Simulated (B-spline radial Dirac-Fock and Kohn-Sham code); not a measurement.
# X-ray scattering factor of Ru

System: the free ruthenium atom, [Kr] 4d6 5s2 (an excited configuration).

Level of theory: Dirac-Fock orbitals of the configuration average with a finite nucleus; a B-spline atomic structure program. f₀ is the Fourier transform of the spherical electron density, S the Waller-Hartree incoherent function, and s = sin θ/λ. The electron scattering factor follows from the Mott-Bethe formula f_e = 0.023934 Å⁻¹·(Z − f₀)/s².

| s (Å⁻¹) | f₀ | S | f_e (Å) |
| --- | --- | --- | --- |
| 0 | 44.000 | 0.000 | – |
| 0.05 | 42.976 | 1.429 | 9.805 |
| 0.1 | 40.538 | 3.959 | 8.286 |
| 0.15 | 37.680 | 6.161 | 6.723 |
| 0.2 | 34.877 | 8.163 | 5.459 |
| 0.25 | 32.254 | 10.047 | 4.498 |
| 0.3 | 29.856 | 11.788 | 3.761 |
| 0.35 | 27.706 | 13.401 | 3.183 |
| 0.4 | 25.816 | 14.920 | 2.720 |
| 0.45 | 24.174 | 16.361 | 2.343 |
| 0.5 | 22.753 | 17.719 | 2.034 |
| 0.6 | 20.429 | 20.131 | 1.567 |
| 0.7 | 18.557 | 22.124 | 1.243 |
| 0.8 | 16.920 | 23.780 | 1.013 |
| 0.9 | 15.403 | 25.211 | 0.845 |
| 1 | 13.969 | 26.498 | 0.719 |
| 1.1 | 12.626 | 27.680 | 0.621 |
| 1.2 | 11.394 | 28.773 | 0.542 |
| 1.4 | 9.334 | 30.721 | 0.423 |
| 1.6 | 7.832 | 32.379 | 0.338 |
| 1.8 | 6.802 | 33.779 | 0.275 |
| 2 | 6.102 | 34.959 | 0.227 |
| 2.5 | 5.041 | 37.197 | 0.149 |
| 3 | 4.241 | 38.769 | 0.106 |
| 3.5 | 3.490 | 39.912 | 0.079 |
| 4 | 2.834 | 40.743 | 0.062 |
| 5 | 1.930 | 41.784 | 0.040 |
| 6 | 1.468 | 42.376 | 0.028 |

f₀ starts at the number of electrons, 44, and has fallen to half at s ≈ 0.53 Å⁻¹. The sum of ⟨r²⟩ over the electrons is 59.42 bohr². It fixes the forward electron scattering factor, f_e(0) = (a₀/3)Σ⟨r²⟩ = 10.481 Å.

Values without a named source are computed, but for edge energies of neutral atoms, which are taken from tables.
